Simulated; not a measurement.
Calculated with an electronic-structure code (gas phase, PBE0-D4/def2-TZVP geometries, no zero-point term in ΔE). CBS: MP2 limit from def2 TZ/QZ plus the TZ coupled-cluster correction, frozen cores. One conformer a species, not always the lowest.

`[OH][AlH][SiH2]P` + `CCC=O` → `O=[CH][AlH][OH]` + `CC[SiH2]P`  (formal exchange of groups at the Al–Si bond)

`[OH][AlH][SiH2]P`:

Z-matrix (Å, degrees):
```
Si
Al 1 2.436
P 1 2.276 2 110.2
H 1 1.490 2 114.2 3 119.2
H 1 1.492 2 113.0 3 -117.5
O 2 1.698 1 115.7 3 -91.6
H 2 1.590 1 124.8 3 82.9
H 3 1.422 1 94.8 2 -46.5
H 3 1.422 1 94.8 2 47.2
H 6 0.956 2 123.4 1 174.9
```

`CCC=O`:

Cartesian coordinates in Å:
```
C -1.122 -0.186 -0.224
C 0.370 -0.475 -0.120
C 1.127 0.716 0.387
O 2.074 1.215 -0.154
H -1.671 -1.083 -0.515
H -1.528 0.156 0.731
H -1.322 0.587 -0.969
H 0.798 -0.780 -1.077
H 0.535 -1.287 0.599
H 0.739 1.138 1.342
```

`O=[CH][AlH][OH]`:

Z-matrix (Å, degrees):
```
C
Al 1 2.014
O 1 1.212 2 117.6
H 1 1.119 2 124.2 3 180.0
O 2 1.693 1 115.7 3 -179.7
H 2 1.579 1 121.1 3 0.3
H 5 0.956 2 125.2 1 179.9
```

`CC[SiH2]P`:

Z-matrix (Å, degrees):
```
C
C 1 1.526
H 1 1.093 2 111.5
H 1 1.093 2 111.5 3 -119.9
H 1 1.093 2 111.5 3 120.1
Si 2 1.877 1 113.8 3 -178.1
H 2 1.095 1 110.5 3 60.2
H 2 1.096 1 110.4 3 -56.9
P 6 2.260 2 109.4 1 -60.3
H 6 1.491 2 109.9 1 63.1
H 6 1.489 2 110.5 1 -177.5
H 9 1.420 6 93.8 2 173.0
H 9 1.421 6 94.3 2 79.3
```

| species | CCSD(T)/CBS(def2) energy (Eh) |
| --- | --- |
| `[OH][AlH][SiH2]P` | -950.86277 |
| `CCC=O` | -192.92825 |
| `O=[CH][AlH][OH]` | -432.23688 |
| `CC[SiH2]P` | -711.54406 |

(1) Work out ΔE.

Largest T1 diagnostic among the species: 0.015.

## Answers

(1) ΔE = (-432.23688) + (-711.54406) − (-950.86277) − (-192.92825) = 0.01008 Eh = +26.5 kJ/mol.

The D4 term adds −3.7 kJ/mol with B3LYP and −2.0 kJ/mol with PBE0; it sums over pairs of atoms, weighted by their polarisabilities, and B3LYP, whose exchange is more repulsive, gets the larger term. Leaving LDA and LC-ωPBE aside and taking each functional with its dispersion term where it has one, the values, not all of them listed here, spread over 19.6 kJ/mol, from ωB97M-V to HSE06-D4. LDA lies +4.1 kJ/mol from PBE without D4.

B3LYP here is the variant with VWN-RPA as its local correlation; programs differ in this.

Wall times of runs on species here (7 to 13 atoms): PBE0-D4/def2-TZVP relaxation (4 runs), 11 s to 2.6 min each; PBE0-D4/def2-TZVP vibrational analysis (4 runs), 49 s to 3.2 min each. They ran on 2 to 4 threads of Arm Neoverse V1 or Arm Neoverse V2 (where recorded). Some hosts were shared with other jobs. The program was a development build.
